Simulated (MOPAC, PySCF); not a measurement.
C₆H₅F₃OSi, SMILES `O=C[Si@@H]1C=CC(C(F)(F)F)=C1` (O–C–Si–C torsion 129°), neutral singlet in the gas phase. 

Z-matrix (Å, degrees):
```
C
C 1 1.3521
H 2 1.0905 1 121.90
C 1 1.4866 2 117.41 3 179.49
C 4 1.3523 1 116.34 2 -0.02
H 5 1.0914 4 122.21 1 -179.43
H 4 1.0945 5 124.06 6 0.49
C 1 1.5056 2 124.12 3 -0.53
F 8 1.3385 1 112.57 2 -0.03
F 8 1.3465 9 107.77 1 122.49
F 8 1.3469 9 107.74 10 115.02
Si 5 1.8767 6 130.44 4 -175.65
H 12 1.4839 5 118.49 6 -56.96
C 12 1.9417 13 109.89 2 124.47
O 14 1.2071 12 123.30 13 1.90
H 14 1.1275 15 120.64 12 -179.55
```
Charge 0, spin multiplicity 1.

All levels are single points at this geometry (B3LYP-D3(BJ)/def2-SVP); Pople sets use spherical d functions. Orbital energies aren't observables, and empty levels follow the basis.

B3LYP/6-31G* in PySCF gives dipole (D) = 1.25.

Question: Estimate the dipole (D) from each of these levels: B3LYP-D3(BJ)/def2-TZVP in PySCF; PBE-D3(BJ)/def2-TZVP in PySCF; B3LYP/6-311+G** in PySCF; BP86/6-31G* in PySCF; HF/3-21G in PySCF; HF/6-31G* in PySCF; HF/STO-3G in PySCF; PM6 in MOPAC.

Answer: 
| level | dipole (D) |
|---|---|
| B3LYP-D3(BJ)/def2-TZVP in PySCF | 1.34 |
| PBE-D3(BJ)/def2-TZVP in PySCF | 1.18 |
| B3LYP/6-311+G** in PySCF | 1.37 |
| BP86/6-31G* in PySCF | 1.10 |
| HF/3-21G in PySCF | 1.41 |
| HF/6-31G* in PySCF | 1.58 |
| HF/STO-3G in PySCF | 1.20 |
| PM6 in MOPAC | 1.56 |
